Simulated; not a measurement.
Reactions of `C[SiH2][GaH2]`.

Isolated molecules relaxed with PBE0-D4/def2-TZVP; ΔE leaves out vibrations. CBS: MP2 limit from def2 TZ/QZ plus the TZ coupled-cluster correction, frozen cores. This one scheme is used for every species. Functionals use def2-TZVPP. For Ga outer-core shells are correlated without core-valence functions, which leaves a few kJ/mol of doubt a bond. Scalar relativity is left out up to krypton. Each species was taken in one conformer, which may not be the lowest.

```json
{"reaction": "`C[SiH2][GaH2]` + H₂ → `[GaH3]` + `C[SiH3]`", "HF/CBS(def2) (kJ/mol)": "-39", "MP2/CBS(def2) (kJ/mol)": "-3", "PBE0-D4 (kJ/mol)": "0", "B2PLYP (kJ/mol)": "-13", "CCSD(T)/CBS(def2) (kJ/mol)": "-4"}
{"reaction": "`C[SiH2][GaH2]` + `C#CSS` → `C#CSS[SiH2]C` + `[GaH3]`", "HF/CBS(def2) (kJ/mol)": "-53", "MP2/CBS(def2) (kJ/mol)": "-61", "PBE0-D4 (kJ/mol)": "-45", "B2PLYP (kJ/mol)": "-48", "CCSD(T)/CBS(def2) (kJ/mol)": "-50"}
{"reaction": "`C[SiH2][GaH2]` + `[SiH3]CS` → `[SiH3]C[S][GaH2]` + `C[SiH3]`", "HF/CBS(def2) (kJ/mol)": "-94", "MP2/CBS(def2) (kJ/mol)": "-102", "PBE0-D4 (kJ/mol)": "-86", "B2PLYP (kJ/mol)": "-93", "CCSD(T)/CBS(def2) (kJ/mol)": "-94"}
{"reaction": "`C[SiH2][GaH2]` + H–F → `F[SiH2][GaH2]` + CH₄", "HF/CBS(def2) (kJ/mol)": "-155", "MP2/CBS(def2) (kJ/mol)": "-125", "PBE0-D4 (kJ/mol)": "-120", "B2PLYP (kJ/mol)": "-137", "CCSD(T)/CBS(def2) (kJ/mol)": "-126"}
{"reaction": "`C[SiH2][GaH2]` + `N[SiH2]F` → `CN[SiH2]F` + `[SiH3][GaH2]`", "HF/CBS(def2) (kJ/mol)": "67", "MP2/CBS(def2) (kJ/mol)": "82", "PBE0-D4 (kJ/mol)": "75", "B2PLYP (kJ/mol)": "74", "CCSD(T)/CBS(def2) (kJ/mol)": "77"}
{"reaction": "`C[SiH2][GaH2]` + `BN` → `BN[SiH2]C` + `[GaH3]`", "HF/CBS(def2) (kJ/mol)": "-48", "MP2/CBS(def2) (kJ/mol)": "-35", "PBE0-D4 (kJ/mol)": "-17", "B2PLYP (kJ/mol)": "-30", "CCSD(T)/CBS(def2) (kJ/mol)": "-29"}
```

Largest T1 diagnostic: 0.014, for `C#CSS`.

Wall-clock times of runs on species here (2 to 12 atoms): PBE0-D4/def2-TZVPP single point (16 runs), 0.05 to 6 s each on 2 to 4 threads, plus one NVIDIA H100 GPU for one of the runs; PBE0-D4/def2-TZVP vibrational analysis (14 runs), 0.15 s to 3.8 min each on 2 to 4 threads. They ran on various AMD EPYC, Arm Neoverse and Intel Xeon processors (where recorded). Some hosts and some GPUs were shared, and the program was a development build.
